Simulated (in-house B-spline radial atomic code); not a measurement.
Ionisation energies with and without relativity, with size and susceptibility from the Dirac run. Dirac energy differences include first-order Breit, QED and recoil terms. NIST's values go from ground level to ground level; the uncertainty of those that are theory runs from under 0.1 % in few-electron ions to several per cent in heavy many-electron ones. Computed with an all-electron radial atomic-structure program (B-spline basis): non-relativistic Hartree-Fock and Dirac-Hartree-Fock, averages of the configuration (point nuclei without relativity, finite nuclei with it).

```
 ion      configuration  configuration after  ionisation non-relativistic (eV)  ionisation Dirac Breit and QED (eV)  tabulated value (eV)  radius at density 0.001 (bohr)  diamagnetic susceptibility (10⁻⁶ cm³/mol)
Cr6+       [Ne] 3s2 3p6         [Ne] 3s2 3p5                            159.26                               159.43                160.29                           2.192                                    -6.0651
Mo6+  [Ar] 3d10 4s2 4p6    [Ar] 3d10 4s2 4p5                            124.81                               125.43               125.638                            2.58                                    -12.365
 W6+          [Xe] 4f14            [Xe] 4f13                                 -                               119.92                122.01                           2.617                                    -19.033
Sg6+          [Rn] 5f14            [Rn] 5f13                            122.54                               106.89                   109                           2.794                                    -29.172
```

Cost: 15 timed runs behind this needed 0.04 to 2.2 s of wall time each (median 0.74 s), on one thread (processor not recorded).
